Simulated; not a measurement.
The numbers below are computed, except where a source is named.
How relativity changes the ionisation of the einsteinium ion Es+ ([Rn] 5f11 7s1) to Es2+ ([Rn] 5f11). Spin-unpolarised spherical Kohn-Sham, PBEsol, point nucleus unless stated (finite: rms radius 5.8505 fm), a radial shooting solver on a logarithmic mesh with Libxc functionals. A level marked "c x" has the speed of light scaled by that factor and shares open shells by 2j + 1; other Dirac levels either fill j = l - 1/2 first or share by 2j + 1.

| level | E(Es+) (hartree) | E(Es2+) (hartree) | IE (eV) | HOMO | <r> HOMO (bohr) |
|---|---|---|---|---|---|
| non-rel. | -30543.8477 | -30543.4735 | 10.183 | 7s | 4.198 |
| scalar-rel. | -33822.8821 | -33822.4268 | 12.389 | 7s | 3.516 |
| scalar-rel., finite nucleus | -33786.4254 | -33785.9711 | 12.362 | 7s | 3.523 |
| Dirac, 2j+1 shares | -33998.7890 | -33998.3329 | 12.411 | 7s1/2 | 3.518 |
| Dirac, low j first | -33998.8732 | -33998.4175 | 12.400 | 7s1/2 | 3.521 |
| Dirac, 2j+1 shares, finite nucleus | -33961.3765 | -33960.9214 | 12.383 | 7s1/2 | 3.525 |
| Dirac, c x 1.25 | -32483.5336 | -32483.1181 | 11.309 | 7s1/2 | 3.809 |
| Dirac, c x 5 | -30646.4530 | -30646.0769 | 10.235 | 7s1/2 | 4.177 |

NIST Atomic Spectra Database: 12.2 eV (semi-empirical). The relativistic part of the total energy of Es+ is -3418 hartree (Dirac, 2j+1 shares, finite nucleus), 11 % of the non-relativistic value. Spin polarisation and multiplet splitting of open shells are left out at every level.

Beside tabulated values, note that relativity, absent from the non-relativistic runs, is large for the heavy elements, and spin-unpolarised runs miss the spin-polarisation part of the exchange energy of open shells, and scalar-relativistic runs lack spin-orbit coupling.

Time and hardware: 16 timed runs behind this took 0.15 to 0.25 s of wall time each (median 0.23 s), on one thread (processor not recorded).
